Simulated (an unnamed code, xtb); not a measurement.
One start, two levels: B2F4, start arrangement: two monomers face to face.

```xyz
6

B     -0.4141    -0.8778    -0.9239
B      0.4141     0.8778     0.9239
F     -0.4885     0.1595    -1.8761
F     -0.3397    -1.9151     0.0282
F     -0.9248     1.1207     1.2932
F      1.7530     0.6348     0.5546
```
Charge 0, spin multiplicity 1.

With GFN2-xTB (xtb 6.7.1) the first stationary point (minimum) lies 715.7 kJ/mol below the start; the atoms rearrange to a network that is three-dimensional, 5 bonds (2 B with 3 neighbours, 4 F with 1 neighbour), SMILES FB(F)B(F)F; point group D2d.

Question: What does PBE-D3(BJ)/def2-TZVP, restricted in the unnamed code give from the same start?

Answer: The same connectivity: the first stationary point (very flat minimum (lowest mode 12 cm⁻¹; its symmetry is not resolved)) lies 763.6 kJ/mol below the start; the atoms rearrange to a network that is three-dimensional, 5 bonds (2 B with 3 neighbours, 4 F with 1 neighbour), SMILES FB(F)B(F)F; point group D2d.
Bonds (Å): B1–B2 1.721, B1–F3 1.332, B1–F4 1.332, B2–F5 1.332, B2–F6 1.332; angles (°): B2–B1–F3 121.6, B2–B1–F4 121.6, F3–B1–F4 116.9, B1–B2–F5 121.6, B1–B2–F6 121.6, F5–B2–F6 116.9.  Bonds are judged by distance (1.2 times the sum of covalent radii, 1.32 for bridging hydrogen, 1.5 where pieces are held stiffly; atoms across a flat four-ring of two O, N, S or halogen bridges, and doubly bridged s-block atoms, are not joined).
